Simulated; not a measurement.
F8+, configuration 1s1.

Calculated with a radial shooting solver on a logarithmic mesh with Libxc functionals: non-relativistic Kohn-Sham, exchange-only PBE, spin-polarised, spherical densities, point nucleus; open shells are filled with parallel spins first.

Energy parts (eV):
total: -1100.476
kinetic: 1100.476
electron-nucleus: -2202.516
Hartree: 76.358
exchange: -74.795

Orbitals (lengths in bohr, moments of r in powers of bohr; r(max) is where P^2 peaks):
[
 {"orbital": "1s up", "occ.": "1", "eigenvalue (eV)": "-1044.632", "<r>": "0.1672", "<r^4>": "0.003519", "r(max)": "0.1109"}
]

The highest occupied level is 1s up at -1044.6 eV. The density falls to 0.001 e/bohr^3 at r = 0.69 bohr. The spin density at the nucleus is 233.2 e/bohr^3 (1s 233.2), a Fermi contact field of 1.22e+04 T.

Timing: the run behind this needed 0.09 s of wall time on one thread (processor not recorded).
